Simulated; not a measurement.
Species: Bk I. Configuration: [Rn] 5f8 7s1 7p2 (not the ground configuration).

Method: scalar-relativistic Kohn-Sham, PBE, spin-polarised, spherical densities, finite nucleus; open shells are filled with parallel spins first (spin-orbit coupling, left out, can overturn this in heavy ions); Fermi nuclear charge, rms radius 5.82 fm (estimated from 0.836 A^(1/3) + 0.57 fm); computed with a radial shooting solver on a logarithmic mesh with Libxc functionals.

Energy parts (hartree):
total: -32048.0067
kinetic: 38540.9766
electron-nucleus: -81882.3600
Hartree: 11813.0337
exchange-correlation: -519.6569

Orbitals (lengths in bohr, moments of r in powers of bohr; <r^-3> diverges for s and p1/2):
| orbital | occ. | eigenvalue (hartree) | <r^-3> | <r> | <r^4> |
|---|---|---|---|---|---|
| 1s up | 1 | -4853.356 | - | 0.01260 | 1.471e-07 |
| 1s down | 1 | -4853.355 | - | 0.01260 | 1.471e-07 |
| 2s up | 1 | -926.6544 | - | 0.05285 | 0.00001960 |
| 2s down | 1 | -926.6532 | - | 0.05284 | 0.00001960 |
| 2p up | 3 | -755.1667 | 59690 | 0.04999 | 0.00001887 |
| 2p down | 3 | -755.1655 | 59690 | 0.04999 | 0.00001887 |
| 3s up | 1 | -238.1568 | - | 0.1365 | 0.0006891 |
| 3s down | 1 | -238.1287 | - | 0.1365 | 0.0006890 |
| 3p up | 3 | -191.1274 | 14780 | 0.1419 | 0.0008569 |
| 3p down | 3 | -191.0977 | 14790 | 0.1419 | 0.0008568 |
| 3d up | 5 | -153.5042 | 1561 | 0.1295 | 0.0006667 |
| 3d down | 5 | -153.4808 | 1561 | 0.1295 | 0.0006665 |
| 4s up | 1 | -62.74565 | - | 0.2939 | 0.01354 |
| 4s down | 1 | -62.72753 | - | 0.2939 | 0.01354 |
| 4p up | 3 | -47.40875 | 3999 | 0.3188 | 0.01932 |
| 4p down | 3 | -47.39370 | 3998 | 0.3188 | 0.01931 |
| 4d up | 5 | -33.09284 | 389.0 | 0.3298 | 0.02390 |
| 4d down | 5 | -33.07602 | 388.9 | 0.3298 | 0.02386 |
| 4f up | 7 | -18.34639 | 88.89 | 0.3215 | 0.02530 |
| 4f down | 7 | -18.31945 | 88.88 | 0.3214 | 0.02521 |
| 5s up | 1 | -14.50112 | - | 0.6018 | 0.2287 |
| 5s down | 1 | -14.41387 | - | 0.6005 | 0.2266 |
| 5p up | 3 | -9.64766 | 1000 | 0.6801 | 0.3828 |
| 5p down | 3 | -9.53487 | 1009 | 0.6782 | 0.3789 |
| 5d up | 5 | -4.83817 | 81.06 | 0.7887 | 0.7476 |
| 5d down | 5 | -4.70368 | 81.91 | 0.7865 | 0.7431 |
| 6s up | 1 | -2.32243 | - | 1.311 | 5.278 |
| 6s down | 1 | -2.19623 | - | 1.323 | 5.489 |
| 6p up | 3 | -1.15274 | 162.3 | 1.630 | 13.41 |
| 6p down | 3 | -1.05755 | 154.4 | 1.653 | 14.25 |
| 5f up | 7 | -0.47372 | 9.468 | 1.164 | 5.751 |
| 5f down | 1 | -0.33934 | 9.252 | 1.193 | 6.828 |
| 7s up | 1 | -0.26706 | - | 3.518 | 288.8 |
| 7s down | 0 | -0.20279 | - | 3.428 | 255.3 |
| 7p up | 2 | -0.10660 | 13.26 | 4.876 | 1118 |

The highest occupied level is 7p up at -2.901 eV. The configuration is held as typed, so some empty levels lie below it. The density falls to 0.001 e/bohr^3 at r = 5.71 bohr. The spin density at the nucleus is 255.4 e/bohr^3 (1s 0.5, 2s -2.7, 3s -23.0, 4s 22.3, 5s -84.0, 6s 66.8, 7s 275.6).

The run behind this took 0.46 s (wall time) on one thread (processor not recorded).
